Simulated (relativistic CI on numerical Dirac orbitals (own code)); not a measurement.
# Inner-shell lines of Ga⁵⁺

Method of calculation: Dirac-Coulomb-Breit CI, orbitals from a KLI potential per configuration, QED by a radiative potential, unscaled Slater integrals (own radial code, finite nucleus).

Configurations in the expansion (outside the closed core 1s2 2p6 3s2 3p6): 2s2.3d8, 2s.3d8.4p. Levels of other configurations are missing.

The table holds the strongest lines. The upper levels have an inner-shell vacancy. Auger decay, open to those above the ionisation limit, is not computed, and radiative decays to configurations outside the model are missing too. Absolute energies can be off by a few tenths of a per cent, and with unscaled integrals term splittings come out 10 to 25 % too wide, so close lines can change order. LS names give the leading component, which can be well under half, for lower levels too. Brackets number the levels in order of energy.

| λ (Å) | Upper | Lower | A (s⁻¹) | gA (s⁻¹) |
| --- | --- | --- | --- | --- |
| 9.21688 | 2s.3d8.4p 3G°_5 [21] | 2s2.3d8 3F_4 [1] | 6.30e+11 | 6.93e+12 |
| 9.21662 | 2s.3d8.4p 3G°_4 [26] | 2s2.3d8 3F_3 [2] | 5.09e+11 | 4.58e+12 |
| 9.21606 | 2s.3d8.4p 3G°_3 [29] | 2s2.3d8 3F_2 [3] | 5.86e+11 | 4.11e+12 |
| 9.21395 | 2s.3d8.4p 3G°_4 [26] | 2s2.3d8 3F_4 [1] | 2.00e+11 | 1.80e+12 |
| 9.21353 | 2s.3d8.4p 3D°_1 [32] | 2s2.3d8 3F_2 [3] | 7.23e+11 | 2.17e+12 |
| 9.21341 | 2s.3d8.4p 3D°_2 [30] | 2s2.3d8 3F_3 [2] | 7.47e+11 | 3.73e+12 |
| 9.21315 | 2s.3d8.4p 3D°_3 [27] | 2s2.3d8 3F_4 [1] | 8.06e+11 | 5.64e+12 |
| 9.213 | 2s.3d8.4p 3F°_4 [28] | 2s2.3d8 3F_4 [1] | 5.40e+11 | 4.86e+12 |
| 9.21294 | 2s.3d8.4p 3F°_3 [31] | 2s2.3d8 3F_3 [2] | 5.86e+11 | 4.10e+12 |
| 9.21289 | 2s.3d8.4p 3F°_2 [33] | 2s2.3d8 3F_2 [3] | 7.25e+11 | 3.63e+12 |
| 9.21002 | 2s.3d8.4p 3H°_5 [72] | 2s2.3d8 1G_4 [8] | 2.82e+11 | 3.11e+12 |
| 9.20982 | 2s.3d8.4p 1F°_3 [74] | 2s2.3d8 1G_4 [8] | 2.65e+11 | 1.85e+12 |
| 9.20608 | 2s.3d8.4p 1H°_5 [79] | 2s2.3d8 1G_4 [8] | 8.66e+11 | 9.52e+12 |
| 9.20199 | 2s.3d8.4p 1F°_3 [81] | 2s2.3d8 1G_4 [8] | 6.00e+11 | 4.20e+12 |
| 9.19807 | 2s.3d8.4p 1P°_1 [99] | 2s2.3d8 1S_0 [9] | 9.57e+11 | 2.87e+12 |
| 9.19592 | 2s.3d8.4p 1G°_4 [85] | 2s2.3d8 1G_4 [8] | 1.08e+12 | 9.69e+12 |
| 9.18946 | 2s.3d8.4p 3G°_4 [50] | 2s2.3d8 3F_3 [2] | 1.99e+11 | 1.79e+12 |
| 9.18463 | 2s.3d8.4p 3G°_5 [57] | 2s2.3d8 3F_4 [1] | 3.44e+11 | 3.78e+12 |
| 9.18174 | 2s.3d8.4p 3F°_4 [64] | 2s2.3d8 3F_4 [1] | 2.50e+11 | 2.25e+12 |
| 9.1803 | 2s.3d8.4p 3D°_3 [91] | 2s2.3d8 3P_2 [5] | 3.12e+11 | 2.18e+12 |

Time and hardware: the run behind this took 0.24 s of wall time on one thread (processor not recorded).
